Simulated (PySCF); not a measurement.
Al(F)2(OH)(HOMe) (CH5AlF2O2), SMILES CO.[OH][Al]([F])[F] (of its parts, which are bonded in the computed structure), neutral, multiplicity 1.

The structure is a stationary point at TPSSh-D3(BJ)/def2-SVP. The structure was generated by enumeration; whether it is a known compound was not checked. One conformer was computed; it need not be the lowest.

Two levels are set side by side: TDA-PBE/def2-SVPD (PySCF) and TDA-B3LYP/def2-SVPD (PySCF). Vertical, same geometry. The lowest singlet is HOMO→LUMO 99 % with PBE and HOMO→LUMO 97 % with the other functional; states are paired by order. Differences are taken from unrounded values.

```json
[
 {"quantity": "lowest singlet excitation (eV)", "TDA-B3LYP": "6.96", "TDA-PBE": "6.11", "TDA-PBE minus TDA-B3LYP": "-0.84"},
 {"quantity": "lowest triplet excitation (TDA) (eV)", "TDA-B3LYP": "6.70", "TDA-PBE": "5.94", "TDA-PBE minus TDA-B3LYP": "-0.76"}
]
```

A lower first singlet is the usual sign of a functional without exact exchange. Differences between two approximate levels are no errors against the true value.

Rough cost on one machine, each run with all the roots and properties that it gave: TDA-B3LYP against TDA-PBE about 2 times.
